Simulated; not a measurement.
Consider the substitution at a C–O bond: `CO[SiH2]CN` + `OCCO` → `COCCO` + `NC[SiH2]O`.

Gas-phase electronic energies from the program, PBE0-D4/def2-TZVP geometries. CCSD(T)/CBS adds triple-zeta CCSD(T) − MP2 to the extrapolated MP2 energy (def2 sets, frozen cores). This one scheme is used for every species. Functionals use def2-TZVPP. One conformer a species, not always the lowest.

`CO[SiH2]CN`:

```xyz
14

C    -0.546    0.201   -2.035
O     0.054   -0.916   -1.415
Si   -0.064   -1.238    0.188
C     0.834    0.016    1.259
N     0.158    1.311    1.203
H    -0.328    0.153   -3.104
H    -1.634    0.190   -1.902
H    -0.157    1.139   -1.629
H     0.527   -2.586    0.381
H    -1.502   -1.237    0.602
H     0.960   -0.398    2.274
H     1.843    0.125    0.846
H     0.638    2.002    1.766
H    -0.784    1.238    1.565
```

`OCCO`:

Z-matrix (Å, degrees):
```
C
C 1 1.511
O 1 1.405 2 111.3
H 1 1.094 2 110.1 3 119.3
H 1 1.103 2 109.4 3 -123.0
O 2 1.418 1 110.8 3 56.7
H 2 1.092 1 109.7 3 -59.7
H 2 1.098 1 110.6 3 -179.0
H 3 0.964 1 106.3 2 -41.9
H 6 0.961 2 108.4 1 72.1
```

`COCCO`:

Cartesian coordinates in Å:
```
C -0.112 -1.646 1.059
O 0.379 -0.733 0.116
C -0.530 0.303 -0.168
C 0.169 1.274 -1.085
O 1.312 1.829 -0.481
H 0.659 -2.400 1.222
H -1.024 -2.142 0.700
H -0.338 -1.153 2.015
H -0.826 0.811 0.762
H -1.437 -0.095 -0.649
H -0.505 2.101 -1.325
H 0.425 0.762 -2.023
H 1.827 1.090 -0.143
```

`NC[SiH2]O`:

```xyz
11

N     0.771    0.691    1.012
C     0.614    0.468   -0.431
Si   -0.727   -0.840   -0.621
O    -1.966   -0.383    0.362
H     1.328    1.515    1.202
H     1.246   -0.091    1.445
H     1.542    0.220   -0.964
H     0.228    1.389   -0.879
H    -0.173   -2.165   -0.213
H    -1.233   -0.943   -2.013
H    -1.631    0.138    1.102
```

(1) Is it downhill or uphill in electronic energy at CCSD(T)/CBS, and by how much? (Estimate.)

(2) What do these levels give: PBE-D4, B2PLYP, PBE, r2SCAN, SCS-MP2/def2-TZVPP, HF/CBS(def2)? (Estimate.)

Largest T1 diagnostic among the species: 0.010.

Answers

(1) The program gave: Downhill: ΔE = -5.1 kcal/mol.

(2) The calculation gave: PBE-D4 -4.7, B2PLYP -5.0, PBE -5.0, r2SCAN -5.4, SCS-MP2/def2-TZVPP -5.2, HF/CBS(def2) -4.6 kcal/mol.

Wall-clock times of runs on species here (10 to 14 atoms): PBE-D4/def2-TZVPP single point (4 runs), 3 to 3.6 s each on 2 to 4 threads; PBE0-D4/def2-TZVPP single point (4 runs), 2.9 to 4.4 s each on 2 to 4 threads; PBE0-D4/def2-TZVP relaxation (4 runs), 16 to 52 s each on 2 to 4 threads, plus one NVIDIA H100 GPU for one of the runs; PBE0-D4/def2-TZVP vibrational analysis, 2.5 min on 2 threads; CCSD(T)/def2-TZVPP single point (4 runs), 11 s to 6.1 min each on 2 to 4 threads, plus one NVIDIA H100 GPU for 2 of the runs. They ran on various AMD EPYC and Arm Neoverse processors. The hosts and some GPUs were shared, and the program was a development build.
